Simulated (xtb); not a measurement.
Relaxation of H9Si4 (intended: SMILES [SiH2][SiH2][SiH2][SiH3]; every atom displaced at random, sigma 0.20 A). Method: GFN2-xTB in xtb 6.7.1.

```bash
xtb start.xyz --gfn 2 --chrg 0 --uhf 1 --ohess vtight --cycles 600 --iterations 500
```

```xyz
13

Si    -1.210337     2.810167    -1.183887
Si    -1.198726     0.570649    -0.741511
Si     1.007414    -0.188035     0.116545
Si     0.967377    -2.174780     1.767743
H      0.258788     3.140163    -2.132635
H     -1.989196     3.329662    -1.450763
H     -2.140671     0.577196     0.493292
H     -1.755581    -0.445840    -1.370175
H      1.913429    -0.166912    -1.503063
H      1.650527     0.961303     0.726966
H      1.388839    -1.876678     2.893902
H     -0.632975    -2.848798     1.610622
H      1.741017    -3.688079     0.772990
```

Output:

```
   -------------------------------------------------
          |                Calculation Setup                |
           -------------------------------------------------

          program call               : xtb start.xyz --gfn 2 --chrg 0 --uhf 1 --ohess vtight --cycles 600 --iterations 500
          coordinate file            : start.xyz


molecular fragmentation (1/2 indicates fragments):
1111111112112
# atoms in fragment 1/2:    11     2
 fragment masses (1/2) :      119.40        2.02
CMA distance (Bohr)    :   4.831
constraining FC (au)   :  0.0500

           -------------------------------------------------
          |                 G F N 2 - x T B                 |
           -------------------------------------------------

        Reference                      10.1021/acs.jctc.8b01176
      * Hamiltonian:
        H0-scaling (s, p, d)           1.850000    2.230000    2.230000
        zeta-weighting                 0.500000
      * Dispersion:
        s8                             2.700000
        a1                             0.520000
        a2                             5.000000
        s9                             5.000000
      * Repulsion:
        kExp                           1.500000    1.000000
        rExp                           1.000000
      * Coulomb:
        alpha                          2.000000
        third order                    shell-resolved
        anisotropic                    true
        a3                             3.000000
        a5                             4.000000
        cn-shift                       1.200000
        cn-exp                         4.000000
        max-rad                        5.000000


          ...................................................
          :                      SETUP                      :
          :.................................................:
          :  # basis functions                  49          :
          :  # atomic orbitals                  45          :
          :  # shells                           21          :
          :  # electrons                        25          :
          :  max. iterations                   500          :
          :  Hamiltonian                  GFN2-xTB          :
          :  restarted?                      false          :
          :  GBSA solvation                  false          :
          :  PC potential                    false          :
          :  electronic temp.          300.0000000     K    :
          :  accuracy                    1.0000000          :
          :  -> integral cutoff          0.2500000E+02      :
          :  -> integral neglect         0.1000000E-07      :
          :  -> SCF convergence          0.1000000E-05 Eh   :
          :  -> wf. convergence          0.1000000E-03 e    :
          :  Broyden damping             0.4000000          :
          :  net charge                          0          :
          :  unpaired electrons                  1          :
          ...................................................

 iter      E             dE          RMSdq      gap      omega  full diag
   1    -11.2756809 -0.112757E+02  0.680E+00    1.30       0.0  T
   2    -11.4030496 -0.127369E+00  0.388E+00    0.82       1.0  T
   3    -11.4059641 -0.291449E-02  0.248E+00    1.44       1.0  T
   4    -11.4011292  0.483491E-02  0.148E+00    1.01       1.0  T
   5    -11.4084150 -0.728587E-02  0.581E-01    1.16       1.0  T
   6    -11.4093810 -0.966010E-03  0.297E-01    1.20       1.0  T
   7    -11.4093559  0.251684E-04  0.143E-01    1.16       1.0  T
   8    -11.4093902 -0.343255E-04  0.841E-02    1.19       1.0  T
   9    -11.4094001 -0.987460E-05  0.474E-02    1.19       1.0  T
  10    -11.4094023 -0.222611E-05  0.267E-02    1.19       1.0  T
  11    -11.4094032 -0.888537E-06  0.882E-03    1.20       3.1  T
  12    -11.4094033 -0.105627E-06  0.443E-03    1.20       6.3  T
  13    -11.4094033 -0.126424E-07  0.162E-03    1.20      17.1  T
  14    -11.4094033 -0.524076E-08  0.700E-04    1.20      39.6  T
  15    -11.4094033 -0.125299E-08  0.293E-04    1.20      94.8  T

   *** convergence criteria satisfied after 15 iterations ***

         #    Occupation            Energy/Eh            Energy/eV
      -------------------------------------------------------------
         1        2.0000           -0.7528201             -20.4853
       ...           ...                  ...                  ...
         7        2.0000           -0.4123930             -11.2218
         8        2.0000           -0.3973484             -10.8124
         9        2.0000           -0.3851110             -10.4794
        10        2.0000           -0.3730133             -10.1502
        11        2.0000           -0.3659362              -9.9576
        12        2.0000           -0.3347253              -9.1083
        13        1.0000           -0.2887435              -7.8571 (HOMO)
[...]
                xx          xy          yy          xz          yz          zz
 q only:       -0.629      -2.564       0.743       1.209      -0.310      -0.114
  q+dip:       -0.345       0.415      -1.805       0.013       2.215       2.150
   full:        0.526       0.720      -3.116      -0.125       3.226       2.590

           -------------------------------------------------
          |                Geometry Summary                 |
           -------------------------------------------------

      molecular mass/u    :      121.4134616
   center of mass at/Å    :       -0.1320808       0.1942175      -0.0810337
  moments of inertia/u·Å² :        0.5343665E+02   0.6608542E+03   0.6924929E+03
rotational constants/cm⁻¹ :        0.3154695E+00   0.2550885E-01   0.2434340E-01

 * 12 selected distances

     #   Z          #   Z                                           value/Å
     1  14 Si       2  14 Si                                      2.2799768
     2  14 Si       3  14 Si                                      2.3284893 (max)
     3  14 Si       4  14 Si                                      2.3146373
     1  14 Si       5   1 H                                       1.4680380
     1  14 Si       6   1 H                                       1.4680934
     2  14 Si       7   1 H                                       1.4765756
     2  14 Si       8   1 H                                       1.4765233
     3  14 Si       9   1 H                                       1.4770926
     3  14 Si      10   1 H                                       1.4770104
     4  14 Si      11   1 H                                       1.4666411
     4  14 Si      12   1 H                                       1.4661889
     4  14 Si      13   1 H                                       1.4661194 (min)

 * 2 distinct bonds (by element types)

   Z      Z             #   av. dist./Å        max./Å        min./Å
   1 H   14 Si          9     1.4713647     1.4770926     1.4661194
  14 Si  14 Si          3     2.3077011     2.3284893     2.2799768

           -------------------------------------------------
          |               Frequency Printout                |
           -------------------------------------------------
 projected vibrational frequencies (cm⁻¹)
eigval :       -0.00    -0.00    -0.00     0.00     0.00     0.00
eigval :       15.08    36.10    62.70   100.39   108.77   288.70
eigval :      325.67   364.72   390.17   395.43   436.32   453.98
eigval :      483.34   525.28   580.05   602.44   612.39   685.33
eigval :      780.87   811.52   823.12   826.63   830.51   844.83
eigval :     2098.17  2102.18  2115.19  2119.57  2198.09  2199.22
eigval :     2219.07  2226.49  2228.49
 reduced masses (amu)
   1: 22.65   2: 25.21   3: 23.67   4: 25.82   5: 25.97   6: 19.62   7: 18.46   8:  5.30
   9: 23.54  10:  3.16  11: 24.28  12:  2.60  13:  3.87  14: 20.76  15:  5.05  16:  4.48
  17: 10.56  18:  7.20  19: 25.14  20: 25.19  21:  2.25  22:  3.59  23:  1.48  24:  4.25
  25:  3.25  26:  1.92  27:  2.19  28:  1.82  29:  2.27  30:  1.99  31:  2.00  32:  1.60
  33:  2.07  34:  1.67  35:  1.68  36:  2.10  37:  2.03  38:  2.09  39:  1.43
 IR intensities (km·mol⁻¹)
   1:  0.00   2:  0.02   3:  0.02   4:  0.01   5:  0.01   6:  0.01   7:  0.01   8:  0.01
   9:  1.43  10:  0.45  11:  0.60  12: 47.71  13:  0.56  14:  2.77  15: 21.71  16: 35.15
  17:  9.37  18:  9.22  19:  2.60  20:  4.78  21:  1.56  22:******  23:  0.46  24:  9.00
  25:601.05  26: 43.83  27:540.52  28:123.59  29: 84.26  30: 94.89  31: 30.08  32:  6.42
Molecule has no symmetry elements
It seems to be the C1 point group
  33:595.09  34:309.76  35:182.83  36:526.95  37:418.88  38:569.50  39:158.44
 Raman intensities (Ä⁴*amu⁻¹)
   1:  0.00   2:  0.00   3:  0.00   4:  0.00   5:  0.00   6:  0.00   7:  0.00   8:  0.00
   9:  0.00  10:  0.00  11:  0.00  12:  0.00  13:  0.00  14:  0.00  15:  0.00  16:  0.00
  17:  0.00  18:  0.00  19:  0.00  20:  0.00  21:  0.00  22:  0.00  23:  0.00  24:  0.00
  25:  0.00  26:  0.00  27:  0.00  28:  0.00  29:  0.00  30:  0.00  31:  0.00  32:  0.00
  33:  0.00  34:  0.00  35:  0.00  36:  0.00  37:  0.00  38:  0.00  39:  0.00
 output can be read by thermo (or use thermo option).
 writing <g98.out> molden fake output.
 recommended (thermochemical) frequency scaling factor: 1.0
           -------------------------------------------------
          |             Thermodynamic Functions             |
           -------------------------------------------------

c1  symmetry found (for desy threshold:  0.10E+00) used in thermo

          ...................................................
          :                      SETUP                      :
          :.................................................:
          :  # frequencies                          33      :
          :  # imaginary freq.                       0      :
          :  linear?                             false      :
          :  only rotor calc.                    false      :
          :  symmetry                               c1      :
          :  rotational number                       1      :
          :  scaling factor                  1.0000000      :
          :  rotor cutoff                   50.0000000 cm⁻¹ :
          :  imag. cutoff                  -20.0000000 cm⁻¹ :
          :.................................................:

    mode    ω/cm⁻¹     T·S(HO)/kcal·mol⁻¹    T·S(FR)/kcal·mol⁻¹   T·S(vib)
   ------------------------------------------------------------------------
       1     15.08    -2.14517 (  0.82%)    -1.41093 ( 99.18%)    -1.41696
       2     36.10    -1.62865 ( 21.36%)    -1.15277 ( 78.64%)    -1.25443
       3     62.70    -1.30300 ( 71.21%)    -0.98932 ( 28.79%)    -1.21268
       4    100.39    -1.02762 ( 94.20%)    -0.84994 (  5.80%)    -1.01732
       5    108.77    -0.98113 ( 95.73%)    -0.82621 (  4.27%)    -0.97451
       6    288.70    -0.44173 ( 99.91%)    -0.53710 (  0.09%)    -0.44182
   ------------------------------------------------------------------------

   temp. (K)  partition function   enthalpy   heat capacity  entropy
                                   cal/mol     cal/K/mol   cal/K/mol   J/K/mol
 298.15  VIB  0.131E+05             4931.588     28.489     31.320
         ROT  0.378E+06              888.752      2.981     28.501
         INT  0.494E+10             5820.340     31.470     59.821
         TR   0.129E+28             1481.254      4.968     40.278
         TOT                        7301.5938    36.4383   100.0995   418.8162

       T/K    H(0)-H(T)+PV         H(T)/Eh          T*S/Eh         G(T)/Eh
   ------------------------------------------------------------------------
    298.15    0.116358E-01    0.820103E-01    0.475605E-01    0.344498E-01
   ------------------------------------------------------------------------

         :::::::::::::::::::::::::::::::::::::::::::::::::::::
         ::                  THERMODYNAMIC                  ::
         :::::::::::::::::::::::::::::::::::::::::::::::::::::
         :: total free energy         -11.379036634079 Eh   ::
         ::.................................................::
         :: total energy              -11.413486396549 Eh   ::
         :: zero point energy           0.070374424017 Eh   ::
         :: G(RRHO) w/o ZPVE           -0.035924661547 Eh   ::
         :: G(RRHO) contrib.            0.034449762470 Eh   ::
         :::::::::::::::::::::::::::::::::::::::::::::::::::::

optimized geometry written to: xtbopt.xyz


           -------------------------------------------------
          | TOTAL ENERGY              -11.413486396549 Eh   |
          | TOTAL ENTHALPY            -11.331476142096 Eh   |
          | TOTAL FREE ENERGY         -11.379036634079 Eh   |
          | GRADIENT NORM               0.000645701450 Eh/α |
          | HOMO-LUMO GAP               1.918993469224 eV   |
           -------------------------------------------------
```

xtb reports convergence, with a final gradient norm of 0.00065 Eh/bohr and no imaginary frequencies. The relaxed radical has the intended bonds.
